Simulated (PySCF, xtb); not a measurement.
C₄H₁₁NSi, SMILES C/C=C/[Si@H](C)N.

GFN2-xTB (xtb) at its own geometry gives an orbital gap of 4.19 eV and a dipole moment of 1.57 D.

Coordinates come from a B3LYP-D3(BJ)/def2-SVP optimisation. The structure was generated by enumeration; whether it is a known compound was not checked. The values are those of a single conformer.

Q: What does M06-2X/def2-TZVP (PySCF) give? (An estimate is asked for; the answer gives what the named calculation found.)

A: gap 9.31 eV (levels -8.42 and 0.89 eV), dipole 1.52 D.
